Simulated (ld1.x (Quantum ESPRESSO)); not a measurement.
## Debugging a pseudopotential input (polonium, ld1.x (Quantum ESPRESSO) 7.5)

Command:

```bash
ld1.x < Po.in > Po.out
```

Input:

```
&input
   title='Po', zed=84., rel=2, dft='PBE', iswitch=3, lsd=1,
   config='[Xe] 4f14 5d10 6s2 6p4', rel_dist='average',
   nld=5, rlderiv=2.25, eminld=-4.0, emaxld=5.0, deld=0.02
 /
 &inputp
   pseudotype=3, tm=.true., lloc=-1, rcloc=2.05,
   nlcc=.false.,
   which_augfun='PSQ', rmatch_augfun_nc=.true.,
   file_pseudopw='Po.UPF', file_wfcaegen='ae.wfc', file_wfcncgen='nc.wfc', file_beta='beta', file_chi='chi', file_wfcusgen='us.wfc'
 /
6
6S  1  0   2.00   0.00  1.55  1.95  0.0
6S  1  0   0.00   0.55  1.55  1.95  0.0
6P  2  1   4.00   0.00  1.50  2.05  0.0
6P  2  1   0.00   0.05  1.50  2.05  0.0
5D  3  2  10.00   0.00  1.70  2.05  0.0
5D  3  2   0.00   1.95  1.70  2.05  0.0
 &test
   configts(1)='5d10 6s2 6p4'
 /
```

This is an input that runs to its end, with one change: spin polarisation asked for in a generation.

Q: How does the run end?

A: The program runs through. The occupied levels of the test differ from the all-electron ones by at most 0.00000 Ry (unchanged input: 0.00000 Ry).

```

     n l  j  nl             e AE (Ry)       e PS (Ry)    De AE-PS (Ry)
     3 2 1.5 5D   1( 4.00)       -2.57898       -2.57898       -0.00000
     3 2 2.5 5D   1( 6.00)       -2.32623       -2.32623        0.00000
     1 0 0.5 6S   1( 2.00)       -1.23504       -1.23504        0.00000
     2 1 0.5 6P   1( 1.33)       -0.54429       -0.54428       -0.00000
     2 1 1.5 6P   1( 2.67)       -0.36647       -0.36647        0.00000

     eps = 3.7E-15  iter =  3

     Etot =  -44495.514322 Ry,  -22247.757161 Ha, -605392.313209 eV
     Etotps =  -167.675292 Ry,     -83.837646 Ha,   -2281.338569 eV

     Ekin =      32.053140 Ry,      16.026570 Ha,     436.105182 eV
     Encl =    -349.934893 Ry,    -174.967446 Ha,   -4761.106765 eV
     Ehrt =     144.563768 Ry,      72.281884 Ha,    1966.890265 eV
     Ecxc =     -17.571032 Ry,      -8.785516 Ha,    -239.066076 eV
     Epseu=      23.213725 Ry,      11.606863 Ha,     315.838824 eV

     ---------------------- End of pseudopotential test ----------------------
```

Of two timed runs behind this, the shorter needed 1.5 s of wall time and the longer 5.6 s, on one thread (processor not recorded).
